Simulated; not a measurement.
The numbers below are computed, except where a source is named.
Neutral mendelevium inside a hard spherical wall (all orbitals vanish at R), configuration held at [Rn] 5f13 7s2 and not refilled when levels cross. Level of theory: scalar-relativistic Kohn-Sham, PBE, spin-polarised, spherical densities, finite nucleus; open shells are filled with parallel spins first (spin-orbit coupling, left out, can overturn this in heavy ions); Fermi nuclear charge, rms radius 5.89 fm (estimated from 0.836 A^(1/3) + 0.57 fm) (a radial shooting solver on a logarithmic mesh with Libxc functionals). Eigenvalues in eV for spin up, with the zero of energy where the potential of the charges vanishes at infinity; a dash marks a level that is unbound or too diffuse for the functional's potential to be trusted. A positive occupied level is held by the wall or, in an anion where self-interaction has pushed it up, behind a barrier. The pressure on the wall is -dE/dV.

R (bohr)  E (hartree)  kinetic (hartree)    e(6s)    e(6p)   e(5f)   e(7s)  e(7p, empty)  e(6d, empty)  pressure (GPa)
free      -35608.4165          43749.957  -61.952  -25.462  -5.708  -4.094             -        -0.408               0
15        -35608.4165          43749.957  -61.950  -25.460  -5.707  -4.093        -0.793        -0.396        < 0.0001
12        -35608.4163          43749.960  -61.932  -25.442  -5.688  -4.079        -0.681        -0.348         0.00335
8         -35608.4050          43750.051  -61.464  -24.981  -5.228  -3.652         0.533         0.261           0.411
6         -35608.3344          43750.444  -60.130  -23.690  -3.910  -1.989         3.986         1.921            5.33
5         -35608.1863          43751.140  -58.534  -22.195  -2.311   0.718         9.009         4.075            23.2
4         -35607.6802          43753.412  -55.067  -19.004   1.287   8.235        21.646         9.072             137
3         -35605.2391          43764.151  -44.955   -8.905  12.519  35.715        61.746        24.795            1390
2         -35585.2729          43841.362   -0.039   46.462  61.088  183.48        245.16        104.29           31800

Run times: 9 timed runs behind this took 0.28 to 0.37 s of wall time each (median 0.33 s), on one thread (processor not recorded).
